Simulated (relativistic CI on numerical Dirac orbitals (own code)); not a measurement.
A reference radial Dirac CI calculation of Rg⁺ gave the lowest total energy -46038.45324 Ha in 63 SCF steps, from this input:

```
atom Rg  Z=111  charge=1  electrons=110
nucleus A=282  rms_radius_fm=6.0522
hamiltonian dirac-coulomb  breit=on  qed=on  c_scale=1
orbitals kli  potential=per-configuration
slater_scale 1
correlation none
mixing on
grid step=0.0125 r_max=161.8
scf mixing=0.4 start=green max_iterations=150 tolerance=2e-08 node_fill=0.05
configurations
  [Rn] 5f14 6d9 7s
  [Rn] 5f14 6d8 7s2
  [Rn] 5f14 6d10
  [Rn] 5f14 6d9 7p
  [Rn] 5f14 6d7 7s2 7p
end
```

One setting was then changed (and the iteration limit cut to 80), and the output read:

```
SCF 1: [Rn] 5f14 6d9 7s
 iter      energy (Ha)   residual   last orbital (Ha)
    1    -46119.633455   3.07e+00     -1.40189
    2    -46164.167586   1.39e+00     -0.82348
    3    -46169.133583   5.81e-01     -0.77137
    4    -46170.244523   1.08e-01     -0.80867
    5    -46170.267631   2.87e-02     -0.79872
    6    -46170.275703   3.36e-03     -0.79811
    7    -46170.276914   6.74e-04     -0.79993
    8    -46170.276908   2.01e-04     -0.79983
    9    -46170.276914   3.84e-05     -0.79975
   10    -46170.276909   1.89e-06     -0.79975
   11    -46170.276909   3.92e-07     -0.79975
   12    -46170.276909   1.31e-07     -0.79975
   13    -46170.276909   4.29e-09     -0.79975
SCF 2: [Rn] 5f14 6d8 7s2
 iter      energy (Ha)   residual   last orbital (Ha)
    1    -46120.622649   3.06e+00     -1.40189
    2    -46164.165505   1.39e+00     -0.83713
    3    -46169.135876   5.86e-01     -0.80206
    4    -46170.209973   1.75e-01     -0.84203
    5    -46170.283079   2.88e-02     -0.84316
    6    -46170.290648   3.20e-03     -0.84311
    7    -46170.291463   7.05e-04     -0.84468
    8    -46170.291571   4.29e-04     -0.84484
    9    -46170.291554   4.38e-05     -0.84476
   10    -46170.291547   3.50e-06     -0.84476
   11    -46170.291547   3.89e-07     -0.84476
   12    -46170.291547   1.22e-08     -0.84476
SCF 3: [Rn] 5f14 6d10
 iter      energy (Ha)   residual   last orbital (Ha)
    1    -46118.558720   3.07e+00     -1.90490
    2    -46164.111840   1.39e+00     -0.80918
    3    -46169.092874   5.74e-01     -0.66060
      ... 23 steps not shown
SCF 5: [Rn] 5f14 6d7 7s2 7p
 iter      energy (Ha)   residual   last orbital (Ha)
    1    -46121.628669   3.05e+00     -0.63300
    2    -46163.799739   1.39e+00     -0.41848
    3    -46168.881449   5.64e-01     -0.39574
    4    -46169.938824   8.53e-02     -0.41043
    5    -46169.944206   2.90e-02     -0.40489
    6    -46169.948915   1.19e-02     -0.40199
    7    -46169.952338   3.56e-03     -0.40366
    8    -46169.951829   3.81e-04     -0.40319
    9    -46169.951763   8.39e-05     -0.40312
   10    -46169.951780   3.20e-06     -0.40313
   11    -46169.951780   1.02e-06     -0.40313
   12    -46169.951780   7.37e-09     -0.40313
orbital energies (Ha): 5f5/2 -2.9633  5f7/2 -2.7528  6s -5.1393  6p1/2 -3.7911  6p3/2 -2.3290  6d3/2 -0.8394  6d5/2 -0.7315  7s -0.7998
configuration averages (Ha): Dirac-Coulomb, Breit, QED
  6d9 7s                      -46170.276909   76.868417   55.065299
  6d8 7s2                     -46170.291547   76.869849   55.067783
  6d10                        -46170.215945   76.867073   55.062974
  6d9 7p                      -46169.936745   76.867959   55.063418
  6d7 7s2 7p                  -46169.951780   76.871001   55.068625
levels: no., configuration, term, J, E (cm-1), weight
   1 6d8 7s2                1S   0                0.0  0.82
   2 6d8 7s2                1D   2            17843.6  0.42
   3 6d8 7s2                1G   4            28867.5  0.64
   4 6d8 7s2                3P   2            33467.8  0.57
   5 6d9 7s                 3D   3            41054.8  1.00
   6 6d8 7s2                3P   1            42010.9  1.00
   7 6d8 7s2                3F   4            44189.5  0.64
   8 6d8 7s2                1D   2            46968.3  0.32
   9 6d8 7s2                3P   0            50860.4  0.77
  10 6d8 7s2                3F   3            53653.0  1.00
  11 6d9 7s                 3D   2            57235.9  0.63
  12 6d9 7s                 3D   1            58952.7  1.00
  13 6d10                   1S   0            63470.5  0.76
  14 6d7 7s2 7p             1P*  1            64967.8  0.46
lowest total energy -46038.547864 Ha
end: converged
```

Which setting was changed?
A. Slater scale
B. SCF mixing
C. QED terms
D. Breit term

A. The Slater scale -1. This setting is bad on purpose; its numbers may not be properties of the ion.
